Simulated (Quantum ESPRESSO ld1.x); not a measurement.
The numbers below are computed, except where a source is named.
ld1.x (Quantum ESPRESSO 7.5) input

```
 &input
    atom='Po',
    iswitch=1,
    rel=0,
    dft='PW',
    config='[Xe] 4f14 5d9 6s2 6p4 7s1 6d0 7p0',
    verbosity='high',
    prefix='ld1',
    max_out_wfc=37,
    file_charge='ld1.rho',
 /
```

Output:

```
     Program LD1 v.7.5 starts

     --------------------------- All-electron run ----------------------------

     atomic number is 84.00
     dft =PW   lsd =0 sic =0 latt =0  beta=0.20 tr2=1.0E-14
     Exchange-correlation= PW
                           (   1   4   0   0   0   0   0)
     mesh =2005 r(mesh) =  99.60210 a.u. xmin = -7.00 dx = 0.00800
     1 Ry =  13.60569312 eV

     n l     nl                  e(Ry)          e(Ha)          e(eV)
     1 0     1S 1( 2.00)   -6102.801900119   -3051.400950059 -83032.8498434
     2 0     2S 1( 2.00)   -1035.389589539    -517.694794769 -14087.1930180
     2 1     2P 1( 6.00)    -998.381705147    -499.190852574 -13583.6750998
     3 0     3S 1( 2.00)    -250.390784521    -125.195392260  -3406.7401750
     3 1     3P 1( 6.00)    -232.620837218    -116.310418609  -3164.9677252
     4 0     4S 1( 2.00)     -57.654954466     -28.827477233   -784.4356175
     4 1     4P 1( 6.00)     -49.772445879     -24.886222939   -677.1886246
     3 2     3D 1(10.00)    -199.339832371     -99.669916185  -2712.1565864
     5 0     5S 1( 2.00)     -10.793173838      -5.396586919   -146.8486111
     5 1     5P 1( 6.00)      -8.032152415      -4.016076208   -109.2830009
     4 2     4D 1(10.00)     -35.156495672     -17.578247836   -478.3284914
     4 3     4F 1(14.00)     -15.221351231      -7.610675615   -207.0970338
     5 2     5D 1( 9.00)      -3.436266951      -1.718133476    -46.7527936
     6 0     6S 1( 2.00)      -1.360172291      -0.680086146    -18.5060868
     6 1     6P 1( 4.00)      -0.737201858      -0.368600929    -10.0301423
     7 0     7S 1( 1.00)      -0.142661295      -0.071330648     -1.9410058
     6 2     6D 1( 0.00)      -0.060717923      -0.030358961     -0.8261094
     7 1     7P 1( 0.00)      -0.060654531      -0.030327266     -0.8252469

     final scf error:  8.5E-15 reached in  55 iterations

     Etot =  -41339.435318 Ry,  -20669.717659 Ha, -562451.670813 eV

     Ekin =   41326.554903 Ry,   20663.277451 Ha,  562276.423837 eV
     Encl =  -98269.719028 Ry,  -49134.859514 Ha,-1337027.640374 eV
     Eh   =   16338.292273 Ry,    8169.146136 Ha,  222293.790819 eV
     Exc  =    -734.563466 Ry,    -367.281733 Ha,   -9994.245096 eV

     normalization and overlap integrals

     s(1S/1S) =  1.000000  <r> =   0.0180  <r2> =    0.0004  r(max) =   0.0120
     s(1S/2S) = -0.000000
     s(1S/3S) =  0.000000
     s(1S/4S) = -0.000000
     s(1S/5S) = -0.000000
     s(1S/6S) = -0.000000
     s(1S/7S) = -0.000000
     s(2S/2S) =  1.000000  <r> =   0.0757  <r2> =    0.0067  r(max) =   0.0649
     s(2S/3S) =  0.000000
     s(2S/4S) =  0.000000
     s(2S/5S) =  0.000000
     s(2S/6S) = -0.000000
     s(2S/7S) = -0.000000
     s(2P/2P) =  1.000000  <r> =   0.0639  <r2> =    0.0049  r(max) =   0.0502
     s(2P/3P) =  0.000000
     s(2P/4P) =  0.000000
     s(2P/5P) = -0.000000
     s(2P/6P) = -0.000000
     s(2P/7P) = -0.000000
     s(3S/3S) =  1.000000  <r> =   0.1901  <r2> =    0.0411  r(max) =   0.1764
     s(3S/4S) =  0.000000
     s(3S/5S) =  0.000000
     s(3S/6S) = -0.000000
     s(3S/7S) = -0.000000
     s(3P/3P) =  1.000000  <r> =   0.1807  <r2> =    0.0377  r(max) =   0.1655
     s(3P/4P) =  0.000000
     s(3P/5P) =  0.000000
     s(3P/6P) = -0.000000
     s(3P/7P) = -0.000000
     s(4S/4S) =  1.000000  <r> =   0.4135  <r2> =    0.1924  r(max) =   0.3895
     s(4S/5S) = -0.000000
     s(4S/6S) = -0.000000
     s(4S/7S) = -0.000000
     s(4P/4P) =  1.000000  <r> =   0.4153  <r2> =    0.1955  r(max) =   0.3895
     s(4P/5P) =  0.000000
     s(4P/6P) = -0.000000
     s(4P/7P) = -0.000000
     s(3D/3D) =  1.000000  <r> =   0.1572  <r2> =    0.0288  r(max) =   0.1302
     s(3D/4D) = -0.000000
     s(3D/5D) = -0.000000
     s(3D/6D) = -0.000000
     s(5S/5S) =  1.000000  <r> =   0.8980  <r2> =    0.9019  r(max) =   0.8329
     s(5S/6S) = -0.000000
     s(5S/7S) = -0.000000
     s(5P/5P) =  1.000000  <r> =   0.9541  <r2> =    1.0235  r(max) =   0.8739
     s(5P/6P) = -0.000000
     s(5P/7P) = -0.000000
     s(4D/4D) =  1.000000  <r> =   0.4173  <r2> =    0.2004  r(max) =   0.3773
     s(4D/5D) = -0.000000
     s(4D/6D) =  0.000000
     s(4F/4F) =  1.000000  <r> =   0.4201  <r2> =    0.2091  r(max) =   0.3293
     s(5D/5D) =  1.000000  <r> =   1.1348  <r2> =    1.4738  r(max) =   0.9853
     s(5D/6D) = -0.000000
     s(6S/6S) =  1.000000  <r> =   2.1890  <r2> =    5.3803  r(max) =   1.9448
     s(6S/7S) = -0.000000
     s(6P/6P) =  1.000000  <r> =   2.5988  <r2> =    7.6704  r(max) =   2.2282
     s(6P/7P) =  0.000000
     s(7S/7S) =  1.000000  <r> =   6.4476  <r2> =   46.9278  r(max) =   5.5466
     s(6D/6D) =  1.000000  <r> =   5.8277  <r2> =   41.5245  r(max) =   4.0277
     s(7P/7P) =  1.000000  <r> =   8.5311  <r2> =   82.2621  r(max) =   7.3978

     ------------------------ End of All-electron run ------------------------
```

Run on one thread of a shared host, so times are rough (Intel(R) Xeon(R) Processor @ 2.60GHz): 0.54 s of CPU time, 1.2 s wall, 55 iterations on 2005 mesh points.
